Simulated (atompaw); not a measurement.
## Plane-wave convergence, PAW (atompaw) potential for bromine

- Element: bromine (Br)
- Generator: atompaw 4.2.0.5
- Type: PAW
- Functional: PBE
- Relativity: scalar-relativistic
- Frozen core: [Ar]
- Valence charge: 17
- Reference configuration: 3d10 4s2 4p4 (charge +1)
- Partial waves: 4s (bound): rc 1.40 bohr; 4s channel at -0.85 Ry: rc 1.40 bohr; 4p (bound): rc 1.35 bohr; 4p channel at 1.9 Ry: rc 1.35 bohr; 3d (bound): rc 1.30 bohr; 3d channel at -2.55 Ry: rc 1.30 bohr
- Local potential: bessel scheme, radius 1.15 bohr
- Core correction: smooth core density matched at 1.10 bohr
- Augmentation charge: sinc compensation charge, radius 1.15 bohr; PAW radius 1.40 bohr; waves and projectors: custom rrkj vanderbiltortho

The pseudo-atom Hamiltonian at the reference potential is diagonalised in spherical Bessel functions j_l(qr) that vanish at 20 bohr, with q² up to the cutoff. All-electron valence levels (Ry): 4s -2.2340, 4p -1.2841, 3d -5.7268.

Q: How do the lowest levels (Ry) of each channel move with the cutoff, and are there ghosts?

A:

```json
{"cutoff (Ry)": "8", "s #1": "-2.1717", "s #2": "-0.3989", "p #1": "-1.2667", "d #1": "-1.9402", "f #1": "-0.0482", "Σ f·Δε (mRy)": "38060.6"}
{"cutoff (Ry)": "15", "s #1": "-2.2213", "s #2": "-0.4072", "p #1": "-1.2734", "d #1": "-4.2498", "f #1": "-0.0483", "Σ f·Δε (mRy)": "14839.1"}
{"cutoff (Ry)": "25", "s #1": "-2.2334", "s #2": "-0.4099", "p #1": "-1.2821", "d #1": "-5.3712", "f #1": "-0.0483", "Σ f·Δε (mRy)": "3566.2"}
{"cutoff (Ry)": "40", "s #1": "-2.2339", "s #2": "-0.4100", "p #1": "-1.2839", "d #1": "-5.6883", "f #1": "-0.0483", "Σ f·Δε (mRy)": "386.0"}
{"cutoff (Ry)": "60", "s #1": "-2.2340", "s #2": "-0.4100", "p #1": "-1.2841", "d #1": "-5.7248", "f #1": "-0.0483", "Σ f·Δε (mRy)": "20.6"}
{"cutoff (Ry)": "90", "s #1": "-2.2341", "s #2": "-0.4100", "p #1": "-1.2841", "d #1": "-5.7264", "f #1": "-0.0483", "Σ f·Δε (mRy)": "4.6"}
{"cutoff (Ry)": "120", "s #1": "-2.2341", "s #2": "-0.4100", "p #1": "-1.2841", "d #1": "-5.7267", "f #1": "-0.0483", "Σ f·Δε (mRy)": "1.1"}
{"cutoff (Ry)": "180", "s #1": "-2.2341", "s #2": "-0.4100", "p #1": "-1.2841", "d #1": "-5.7268", "f #1": "-0.0483", "Σ f·Δε (mRy)": "0.2"}
{"cutoff (Ry)": "400", "s #1": "-2.2341", "s #2": "-0.4100", "p #1": "-1.2841", "d #1": "-5.7268", "f #1": "-0.0483", "Σ f·Δε (mRy)": "0.0"}
```

Result: no extra level below or beside the all-electron valence levels (s, p, d, f tested); 10 mRy is reached at 70 Ry and 1 mRy at 140 Ry.

The atompaw run behind this needed 5.7 s on one thread (processor not recorded).
